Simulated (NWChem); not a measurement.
|  | SMILES | formula | geometry optimised at |
|---|---|---|---|
| A | [Br][Ge][I] | GeIBr, singlet | PBE0/def2-SVP |
| B | [SiH3][O][GaH2] | GaSiH5O | PBE0/def2-SVP |
| C | [Ge]([F])[I] | GeIF, singlet | PBE0/def2-SVP |
| D | [I][Ge][I] | GeI2, singlet | PBE0/def2-SVP |

Rank by vertical ionisation energy (ΔSCF), lowest first, as NWChem gives it at PBE0/def2-SVP; def2 core potentials past Kr. Flexible species stand in one conformer each, which need not be the lowest.

D (9.17 eV), A (9.44 eV), C (9.82 eV), B (10.64 eV)
